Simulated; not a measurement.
Consider the cleavage of the B–B bond: `BB[SiH2]C` + `BC(O)O` → `BOC(B)O` + `B[SiH2]C`.

Program: an electronic-structure code. Geometries: PBE0-D4/def2-TZVP. ΔE: electronic, gas phase. CBS: MP2 limit from def2 TZ/QZ plus the TZ coupled-cluster correction, frozen cores. Functionals use def2-TZVPP. B3LYP here is the variant with VWN-RPA as its local correlation; programs differ in this. HSE06 is defined as in plane-wave codes. One conformer a species, not always the lowest. Close contacts that the SMILES don't draw, and that count in the energies: O···B 1.66 Å in `BC(O)O`; B···O 1.72 Å in `BOC(B)O`.

`BB[SiH2]C`:

Cartesian coordinates in Å:
```
B -1.760 0.666 1.605
B -1.297 0.363 0.098
Si 0.392 -0.749 -0.072
C 1.620 0.026 -1.263
H -2.431 -0.097 2.245
H -1.342 1.625 2.197
H -1.798 0.691 -0.938
H -0.068 -2.075 -0.587
H 1.063 -1.004 1.235
H 1.167 0.167 -2.246
H 2.500 -0.612 -1.375
H 1.954 1.000 -0.899
```

`BC(O)O`:

```xyz
9

B     0.737    0.844   -0.088
C    -0.461   -0.107   -0.310
O     0.590   -0.581    0.750
O    -1.657    0.107    0.274
H     1.654    0.794   -0.857
H     0.609    1.762    0.662
H    -0.468   -0.864   -1.095
H     1.163   -1.246    0.352
H    -2.167   -0.710    0.312
```

`BOC(B)O`:

Cartesian coordinates in Å:
```
B 1.526 -0.262 0.635
O 0.544 -0.431 -0.283
C -0.635 0.506 -0.537
B -1.087 -0.975 -0.385
O -0.839 1.409 0.451
H 2.188 -1.220 0.896
H 1.722 0.822 1.104
H -0.443 0.942 -1.517
H -1.445 -1.339 0.693
H -1.218 -1.653 -1.358
H -0.313 2.201 0.300
```

`B[SiH2]C`:

Z-matrix (Å, degrees):
```
Si
C 1 1.876
B 1 2.010 2 116.0
H 1 1.496 2 109.7 3 -120.9
H 1 1.495 2 109.8 3 122.6
H 2 1.092 1 110.7 3 -60.3
H 2 1.092 1 110.7 3 59.3
H 2 1.092 1 111.2 3 179.5
H 3 1.197 1 119.3 2 177.5
H 3 1.197 1 123.7 2 -3.1
```

```json
{"level": "LDA (SPW92)", "ΔE (kJ/mol)": "-81.5", "difference from CCSD(T)/CBS": "25.2"}
{"level": "PBE-D4", "ΔE (kJ/mol)": "-80.8", "difference from CCSD(T)/CBS": "25.9"}
{"level": "BLYP-D4", "ΔE (kJ/mol)": "-98.1", "difference from CCSD(T)/CBS": "8.6"}
{"level": "r2SCAN-D4", "ΔE (kJ/mol)": "-90.0", "difference from CCSD(T)/CBS": "16.7"}
{"level": "B97M-V", "ΔE (kJ/mol)": "-84.9", "difference from CCSD(T)/CBS": "21.8"}
{"level": "PBE0-D4", "ΔE (kJ/mol)": "-90.2", "difference from CCSD(T)/CBS": "16.5"}
{"level": "B3LYP-D4", "ΔE (kJ/mol)": "-104.1", "difference from CCSD(T)/CBS": "2.6"}
{"level": "r2SCANh-D4", "ΔE (kJ/mol)": "-93.0", "difference from CCSD(T)/CBS": "13.7"}
{"level": "HSE06-D4", "ΔE (kJ/mol)": "-89.8", "difference from CCSD(T)/CBS": "16.9"}
{"level": "BHLYP-D4", "ΔE (kJ/mol)": "-115.2", "difference from CCSD(T)/CBS": "-8.5"}
{"level": "CAM-B3LYP-D4", "ΔE (kJ/mol)": "-110.2", "difference from CCSD(T)/CBS": "-3.5"}
{"level": "ωB97X-V", "ΔE (kJ/mol)": "-104.2", "difference from CCSD(T)/CBS": "2.5"}
{"level": "ωB97M-V", "ΔE (kJ/mol)": "-103.9", "difference from CCSD(T)/CBS": "2.8"}
{"level": "B2PLYP", "ΔE (kJ/mol)": "-108.5", "difference from CCSD(T)/CBS": "-1.8"}
{"level": "PBE-QIDH", "ΔE (kJ/mol)": "-103.0", "difference from CCSD(T)/CBS": "3.7"}
{"level": "PBE", "ΔE (kJ/mol)": "-80.0", "difference from CCSD(T)/CBS": "26.7"}
{"level": "revPBE", "ΔE (kJ/mol)": "-79.0", "difference from CCSD(T)/CBS": "27.7"}
{"level": "BLYP", "ΔE (kJ/mol)": "-96.1", "difference from CCSD(T)/CBS": "10.6"}
{"level": "r2SCAN", "ΔE (kJ/mol)": "-89.8", "difference from CCSD(T)/CBS": "16.9"}
{"level": "PBE0", "ΔE (kJ/mol)": "-89.5", "difference from CCSD(T)/CBS": "17.2"}
{"level": "B3LYP", "ΔE (kJ/mol)": "-102.9", "difference from CCSD(T)/CBS": "3.8"}
{"level": "r2SCANh", "ΔE (kJ/mol)": "-92.9", "difference from CCSD(T)/CBS": "13.8"}
{"level": "r2SCAN0", "ΔE (kJ/mol)": "-97.2", "difference from CCSD(T)/CBS": "9.5"}
{"level": "HSE06", "ΔE (kJ/mol)": "-89.3", "difference from CCSD(T)/CBS": "17.4"}
{"level": "BHLYP", "ΔE (kJ/mol)": "-114.9", "difference from CCSD(T)/CBS": "-8.2"}
{"level": "CAM-B3LYP", "ΔE (kJ/mol)": "-109.7", "difference from CCSD(T)/CBS": "-3.0"}
{"level": "HF/def2-SVP", "ΔE (kJ/mol)": "-142.6", "difference from CCSD(T)/CBS": "-35.9"}
{"level": "MP2/def2-SVP", "ΔE (kJ/mol)": "-129.0", "difference from CCSD(T)/CBS": "-22.3"}
{"level": "CCSD/def2-SVP", "ΔE (kJ/mol)": "-126.1", "difference from CCSD(T)/CBS": "-19.4"}
{"level": "CCSD(T)/def2-SVP", "ΔE (kJ/mol)": "-124.9", "difference from CCSD(T)/CBS": "-18.2"}
{"level": "MP2/def2-TZVPP", "ΔE (kJ/mol)": "-112.8", "difference from CCSD(T)/CBS": "-6.1"}
{"level": "SCS-MP2/def2-TZVPP", "ΔE (kJ/mol)": "-117.2", "difference from CCSD(T)/CBS": "-10.5"}
{"level": "CCSD/def2-TZVPP", "ΔE (kJ/mol)": "-111.0", "difference from CCSD(T)/CBS": "-4.3"}
{"level": "CCSD(T)/def2-TZVPP", "ΔE (kJ/mol)": "-108.5", "difference from CCSD(T)/CBS": "-1.8"}
{"level": "HF/def2-QZVPP", "ΔE (kJ/mol)": "-133.8", "difference from CCSD(T)/CBS": "-27.1"}
{"level": "MP2/def2-QZVPP", "ΔE (kJ/mol)": "-112.2", "difference from CCSD(T)/CBS": "-5.5"}
{"level": "SCS-MP2/def2-QZVPP", "ΔE (kJ/mol)": "-116.5", "difference from CCSD(T)/CBS": "-9.8"}
{"level": "HF/CBS(def2)", "ΔE (kJ/mol)": "-133.9", "difference from CCSD(T)/CBS": "-27.2"}
{"level": "MP2/CBS(def2)", "ΔE (kJ/mol)": "-111.1", "difference from CCSD(T)/CBS": "-4.4"}
{"level": "CCSD/CBS(def2)", "ΔE (kJ/mol)": "-109.3", "difference from CCSD(T)/CBS": "-2.6"}
{"level": "CCSD(T)/CBS", "ΔE (kJ/mol)": "-106.7", "difference from CCSD(T)/CBS": "0"}
```

Largest T1 diagnostic among the species: 0.014.

In def2-TZVPP, CCSD(T) changes the Hartree–Fock value by +24.3 kJ/mol (the triples alone add +2.6 kJ/mol) and MP2 changes it by +20.0 kJ/mol. At CCSD(T), def2-SVP lies −18.2 kJ/mol from the extrapolated value and def2-TZVPP −1.8 kJ/mol.

CCSD(T)/CBS has its own doubt, a few kJ/mol and more with outer-core shells, so smaller differences from it don't rank the levels.

Wall times of runs on species here (9 to 12 atoms): BLYP-D4/def2-TZVPP single point (4 runs), 1.7 to 3.7 s each; BHLYP-D4/def2-TZVPP single point (4 runs), 2.1 to 4.4 s each; B3LYP-D4/def2-TZVPP single point (4 runs), 3.2 to 7.5 s each; wB97X-V/def2-TZVPP single point (4 runs), 6.5 to 13 s each; MP2/def2-QZVPP single point (4 runs), 17 to 37 s each; PBE0-D4/def2-TZVP vibrational analysis (4 runs), 82 s to 3.5 min each. They ran on 2 to 4 threads of Arm Neoverse V1 or Arm Neoverse V2. The hosts were shared, so the times are rough. The program was a development build.
